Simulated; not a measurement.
The aim was a calculation of CHCl2, doublet, geometry from GFN2-xTB with HF/pcseg-1.

The program was given this input:
Input:
```yaml
crystal:
  periodic: [false, false, false]
  atoms:
    - {symbol: C, position_ang: [0.26980117, -0.01693693, 1.29180533]}
    - {symbol: Cl, position_ang: [-0.08923854, 2.75183789, -0.27605051]}
    - {symbol: Cl, position_ang: [-0.10100323, -2.74355753, -0.34564380]}
    - {symbol: H, position_ang: [1.61530314, -0.03914468, 2.81797154]}
basis:
  gaussian:
    orbitals: pcseg-1.json
hamiltonian:
  xc: hf
magnetization: {spin_polarized: true, initial_magnetization: 1}
```
The basis file holds pcseg-1 in the JSON format of the Basis Set Exchange.

Output, abridged:

```
Functional definition: HF
543 factors; integrals over basis functions are off by at most 3.3e-4 eV
mean field evaluation 1: about -26026.2017 eV, gradient 2.6e1 eV
mean field evaluation 2: about -26026.2122 eV, gradient 2.6e1 eV
mean field evaluation 4: about -26034.3500 eV, gradient 1.4e1 eV
mean field evaluation 8: about -26035.9166 eV, gradient 7.1e0 eV
mean field evaluation 16: about -26042.4767 eV, gradient 1.8e-1 eV
mean field evaluation 32: about -26037.9557 eV, gradient 1.5e1 eV
mean field evaluation 64: about -26042.4434 eV, gradient 2.9e-3 eV
mean field evaluation 96: about -26038.9137 eV, gradient 1.7e1 eV
mean field evaluation 128: about -26042.4324 eV, gradient 2.1e-1 eV
mean field evaluation 160: about -26042.3010 eV, gradient 2.5e-1 eV
mean field evaluation 192: about -26042.4394 eV, gradient 1.8e-1 eV
mean field evaluation 224: about -26042.3990 eV, gradient 2.6e-1 eV
mean field evaluation 256: about -26041.8894 eV, gradient 4.2e0 eV
mean field evaluation 288: about -26039.1266 eV, gradient 1.3e1 eV
mean field evaluation 320: about -26041.3216 eV, gradient 6.2e-1 eV
mean field evaluation 352: about -26041.3894 eV, gradient 8.9e-2 eV
mean field evaluation 384: about -26042.1569 eV, gradient 7.8e-1 eV
mean field evaluation 416: about -26041.3957 eV, gradient 2.0e-1 eV
mean field evaluation 448: about -26041.1362 eV, gradient 2.2e-1 eV
mean field evaluation 480: about -26042.5022 eV, gradient 5.7e-1 eV
mean field evaluation 512: about -26041.9242 eV, gradient 7.5e-2 eV
mean field -26042.50606691 eV, -957.0444457142 hartree, gradient 7.0e-6 eV, S^2 2.490077; 5 other end points of the search recorded, 0 dependent functions left out
reference -26042.50606691 eV, -957.0444457142 hartree; 21, 20 occupied and 34, 35 virtual orbitals, 543 factors
Total energy: -26042.50606691 eV, -957.0444457142 hartree
```

Question: What went wrong, and how is it mended?

Answer: Coordinates in bohr were typed under position_ang. The run ends without an error, but with the wrong result: -957.04445 Eh against -957.31206 Eh for the correct input (167.9 kcal/mol). Signs: <S^2> 2.49 in place of 0.76. Mend: convert them to ångström.
Input:
```diff
   atoms:
-    - {symbol: C, position_ang: [0.26980117, -0.01693693, 1.29180533]}
-    - {symbol: Cl, position_ang: [-0.08923854, 2.75183789, -0.27605051]}
-    - {symbol: Cl, position_ang: [-0.10100323, -2.74355753, -0.34564380]}
-    - {symbol: H, position_ang: [1.61530314, -0.03914468, 2.81797154]}
+    - {symbol: C, position_ang: [0.14277263, -0.00896264, 0.68359394]}
+    - {symbol: Cl, position_ang: [-0.04722300, 1.45620990, -0.14607964]}
+    - {symbol: Cl, position_ang: [-0.05344861, -1.45182812, -0.18290682]}
+    - {symbol: H, position_ang: [0.85478161, -0.02071447, 1.49120632]}
 basis:
```
